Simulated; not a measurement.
Trial structure: H2S2 (intended: SMILES SS), bond S1-H3 stretched by 0.9 A.

```xyz
4

S     -0.8015     0.6575     0.7046
S      0.9849     0.6572    -0.4517
H     -1.7536    -0.9812    -0.6114
H      1.5702    -0.3335     0.3585
```
Charge 0, spin multiplicity 1.

Level of theory: PBE/def2-TZVP, restricted.

After 11 energy evaluations the energy has fallen by 64.8 kcal/mol and the intended bonds are there. Against the start: Newly counted as bonds: S1–H3 (2.31 → 1.36 Å). The end point (C2): minimum.

Final geometry:
```xyz
4

S     -0.9845     0.3505     0.4447
S      0.8802     0.5886    -0.4107
H     -1.4625    -0.6249    -0.3734
H      1.5668    -0.3142     0.3394
```

Bonds are judged by distance (1.2 times the sum of covalent radii, 1.32 for bridging hydrogen, 1.5 where pieces are held stiffly; atoms across a flat four-ring of two O, N, S or halogen bridges, and doubly bridged s-block atoms, are not joined).
